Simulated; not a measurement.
The gradient vanishes at this geometry of [HfH(OH)2]+ (point group C2v).

```xyz
6

Hf    -0.3027     0.0000     0.2813
H     -1.6563     0.0000     1.5395
O     -0.8984     0.0000    -1.5053
H     -0.9743     0.0000    -2.4737
O      1.4357     0.0000     1.0058
H      2.3960     0.0000     1.1523
```
Charge +1, spin multiplicity 1.

Task: Minimum or saddle, according to PBE-D3(BJ)/def2-TZVP with def2 ECPs, restricted as run?

Result: First-order saddle, 294i cm⁻¹. Harmonic wavenumbers (cm⁻¹): 294i, 138, 365, 413, 541, 543, 557, 762, 762, 1735, 3746, 3753. The lowest imaginary mode moves mainly H2. Stepping along it and relaxing lowers the energy by 10.3 kcal/mol: the bonds are kept, in a shape that is pyramidal, angles summing to 309° (that point against this one: sorted bond angles differing by up to 20°), and the point group is then Cs (minimum). The finite-difference Hessian keeps the D3 coordination weights fixed. Spin–orbit coupling is left out, which matters for heavy atoms.
